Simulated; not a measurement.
**A relaxation, step by step**

CH6ClNSi, singlet, PBE0-D4/def2-TZVP. Settings:

```yaml
hamiltonian: {xc: pbe0, dispersion: d4}
relax: {f_tol: 0.005, max_steps: 200}
```

Start, a step off a saddle point along its unstable mode:

Si1  (-0.639, 0.038, 0.591)
N2  (1.222, 0.419, 0.072)
C3  (-0.884, -0.885, -0.843)
H4  (1.039, -0.192, -0.605)
H5  (-0.434, -0.607, 1.909)
Cl6  (-1.272, 1.995, 0.990)
H7  (1.956, 0.069, 0.683)
H8  (1.459, 1.353, -0.259)
H9  (-1.108, -0.339, -1.767)
H10  (-1.340, -1.853, -0.773)
(Å)

```csv
step,energy less the last (meV),largest force component (eV/Å)
1,551.4,4.410
2,144.8,0.684
3,96.2,0.612
4,71.0,0.518
5,46.5,0.202
6,42.6,0.179
7,38.8,0.177
8,35.3,0.178
9,31.8,0.188
10,27.7,0.173
11 (rejected trial),28.8,0.535
12,24.5,0.193
13,17.8,0.149
14,14.2,0.349
15,7.7,0.147
16 (rejected trial),10.3,0.405
17,5.3,0.028
18,3.1,0.086
19,1.9,0.151
20,0.8,0.051
21,0.3,0.017
22,0.1,0.013
23,0.0,0.017
24,0.0,0.008
25,0.0,0.004
```

Step 5, positions (Å) and forces (eV/Å):

```json
{"atom": "Si1", "x": "-0.593", "y": "-0.026", "z": "0.480", "Fx": "-0.070", "Fy": "-0.041", "Fz": "-0.038"}
{"atom": "N2", "x": "1.290", "y": "0.468", "z": "0.123", "Fx": "0.165", "Fy": "-0.117", "Fz": "-0.202"}
{"atom": "C3", "x": "-1.115", "y": "-0.938", "z": "-0.872", "Fx": "-0.075", "Fy": "0.040", "Fz": "-0.001"}
{"atom": "H4", "x": "1.517", "y": "-0.068", "z": "-0.719", "Fx": "-0.102", "Fy": "0.109", "Fz": "0.184"}
{"atom": "H5", "x": "-0.390", "y": "-0.679", "z": "1.795", "Fx": "-0.001", "Fy": "-0.005", "Fz": "-0.009"}
{"atom": "Cl6", "x": "-1.096", "y": "1.985", "z": "0.885", "Fx": "0.023", "Fy": "-0.059", "Fz": "-0.022"}
{"atom": "H7", "x": "1.921", "y": "0.179", "z": "0.866", "Fx": "-0.007", "Fy": "0.030", "Fz": "0.029"}
{"atom": "H8", "x": "1.423", "y": "1.461", "z": "-0.052", "Fx": "0.000", "Fy": "0.015", "Fz": "0.013"}
{"atom": "H9", "x": "-1.390", "y": "-0.473", "z": "-1.816", "Fx": "0.009", "Fy": "-0.049", "Fz": "0.041"}
{"atom": "H10", "x": "-1.566", "y": "-1.910", "z": "-0.690", "Fx": "0.058", "Fy": "0.078", "Fz": "0.005"}
```

Step 10, positions (Å) and forces (eV/Å):

| atom | x | y | z | Fx | Fy | Fz |
| --- | --- | --- | --- | --- | --- | --- |
| Si1 | -0.608 | -0.033 | 0.461 | 0.032 | 0.028 | -0.055 |
| N2 | 1.336 | 0.455 | 0.154 | 0.077 | -0.009 | -0.001 |
| C3 | -1.240 | -0.859 | -0.887 | -0.013 | -0.148 | 0.039 |
| H4 | 1.647 | -0.221 | -0.544 | -0.032 | 0.129 | 0.120 |
| H5 | -0.356 | -0.748 | 1.736 | 0.015 | 0.016 | -0.008 |
| Cl6 | -1.086 | 1.956 | 0.879 | 0.003 | -0.003 | 0.018 |
| H7 | 1.921 | 0.383 | 0.987 | -0.066 | 0.038 | -0.124 |
| H8 | 1.425 | 1.397 | -0.228 | -0.014 | -0.173 | 0.038 |
| H9 | -1.638 | -0.400 | -1.784 | 0.011 | -0.001 | 0.029 |
| H10 | -1.400 | -1.930 | -0.773 | -0.012 | 0.123 | -0.055 |

Step 21, positions (Å) and forces (eV/Å):

```json
{"atom": "Si1", "x": "-0.582", "y": "-0.081", "z": "0.472", "Fx": "-0.006", "Fy": "0.002", "Fz": "0.001"}
{"atom": "N2", "x": "1.327", "y": "0.440", "z": "0.161", "Fx": "0.008", "Fy": "-0.008", "Fz": "-0.003"}
{"atom": "C3", "x": "-1.260", "y": "-0.800", "z": "-0.914", "Fx": "-0.006", "Fy": "-0.017", "Fz": "0.004"}
{"atom": "H4", "x": "1.817", "y": "-0.394", "z": "-0.152", "Fx": "0.007", "Fy": "-0.001", "Fz": "0.002"}
{"atom": "H5", "x": "-0.290", "y": "-0.877", "z": "1.689", "Fx": "0.000", "Fy": "0.001", "Fz": "-0.001"}
{"atom": "Cl6", "x": "-1.043", "y": "1.877", "z": "1.038", "Fx": "-0.001", "Fy": "0.005", "Fz": "0.003"}
{"atom": "H7", "x": "1.809", "y": "0.846", "z": "0.960", "Fx": "-0.004", "Fy": "0.004", "Fz": "-0.001"}
{"atom": "H8", "x": "1.343", "y": "1.110", "z": "-0.605", "Fx": "-0.004", "Fy": "0.002", "Fz": "-0.002"}
{"atom": "H9", "x": "-1.672", "y": "-0.252", "z": "-1.751", "Fx": "0.005", "Fy": "0.007", "Fz": "0.002"}
{"atom": "H10", "x": "-1.448", "y": "-1.869", "z": "-0.899", "Fx": "0.002", "Fy": "0.006", "Fz": "-0.005"}
```

Last step (25):

```csv
atom,x (Å),y (Å),z (Å)
Si1,-0.5814,-0.0857,0.4742
N2,1.3273,0.4379,0.1605
C3,-1.2636,-0.7957,-0.9143
H4,1.8331,-0.3988,-0.1160
H5,-0.2870,-0.8872,1.6872
Cl6,-1.0406,1.8705,1.0505
H7,1.7966,0.8827,0.9470
H8,1.3388,1.0778,-0.6302
H9,-1.6726,-0.2376,-1.7469
H10,-1.4506,-1.8638,-0.9120
```

Hardware: 4 CPU threads of an Arm Neoverse V2, shared host. Wall time about 48 s.
